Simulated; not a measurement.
Be3+, configuration 1s0.5 2p0.5 (fractional occupations, a model configuration). Calculated with a radial shooting solver on a logarithmic mesh with Libxc functionals: scalar-relativistic Kohn-Sham, XLYP, spin-polarised, spherical densities, point nucleus; open shells are filled with parallel spins first.

Normalised radial functions P(r) = r R(r), r in bohr:

```
   r/bohr * 1s up, o 2p up (the largest magnitude, 1.48, reaches the edge; | marks zero, & curves that meet)
  0.02018 o          *
  0.02426 o            *
  0.02939 o               *
  0.03533 o                  *
   0.0428 o                     *
  0.05145 |o                        *
  0.06234 |o                            *
  0.07494 |o                                *
   0.0908 | o                                   *
     0.11 | o                                        *
   0.1322 |  o                                           *
   0.1602 |   o                                              *
   0.1926 |     o                                               *
   0.2334 |       o                                              *
   0.2805 |         o                                            *
   0.3399 |            o                                      *
   0.4086 |                o                             *
    0.495 |                   o                   *
    0.595 |                       o       *
    0.721 |                      *    o
   0.8667 |               *              o
     1.05 |        *                      o
    1.262 |    *                         o
    1.529 | *                        o
    1.838 |*                    o
    2.228 *               o
    2.677 *         o
    3.244 *    o
      3.9 * o
    4.725 *o
```

1s up: eigenvalue -207.59 eV, 0 radial nodes, <r> = 0.368 bohr, 90 % of the charge inside 0.655 bohr. 2p up: eigenvalue -42.951 eV, 0 radial nodes, <r> = 1.33 bohr, 90 % of the charge inside 2.13 bohr.

Time and hardware: the calculation behind this took 0.05 s on one thread (processor not recorded).
